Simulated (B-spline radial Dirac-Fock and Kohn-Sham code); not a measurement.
Elastic scattering of 10.8 keV electrons by the free radon atom

Calculated with an atomic code on a B-spline grid, using relativistic (Dirac) partial waves in the static field of the Dirac-Fock atom with Furness-McCarthy exchange, without polarisation or absorption potentials.

```
θ (°)  dσ/dΩ (Å²/sr)  Sherman function
    0            106             0.000
  0.5            101             0.000
    1           85.3             0.000
    2           48.7             0.000
    4           12.3             0.000
    8           1.77             0.000
   12          0.536             0.002
   16          0.231             0.005
   24         0.0702             0.006
   32         0.0322            -0.012
   45         0.0130            -0.042
   60        0.00615             0.034
   75        0.00327             0.174
   90        0.00192             0.163
  105        0.00151            -0.118
  120        0.00179            -0.312
  135        0.00246            -0.279
  150        0.00321            -0.181
  165        0.00378            -0.086
  180        0.00399             0.000
```

The total elastic cross section is 0.982 Å², the first transport cross section 0.0455 Å² and the second, weighted with (3/2) sin²θ, 0.0703 Å². The mean deflection is ⟨1 − cos θ⟩ = 0.0463, and 1.4 % of the collisions scatter beyond 90°.

On this grid of angles the cross section has a minimum near 105°.
